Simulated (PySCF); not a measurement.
Input for PySCF:
```python
from pyscf import gto, scf, dft, tdscf

mol = gto.Mole()
mol.atom = '''
    Cl    0.000000    0.000000    0.000000
'''
mol.basis = '6-31+g*'
mol.charge = -1
mol.spin = 0
mol.verbose = 4
mol.build()

mf = dft.RKS(mol)
mf.xc = 'b3lyp'
mf.kernel()
td = mf.TDA()
td.nstates = 5
td.kernel()
td.analyze()
```

### Question
What does this run give for the number of basis functions, lowest excitation energy found, total energy?

### Answer

The number of basis functions is 22, the lowest excitation energy found is 5.68 eV and the total energy comes out as -460.2715 Eh. The excitation lies above the threshold for detaching an electron from Cl⁻, so it isn't a bound excited state: its energy is set by the finite basis and would shift with more diffuse functions.
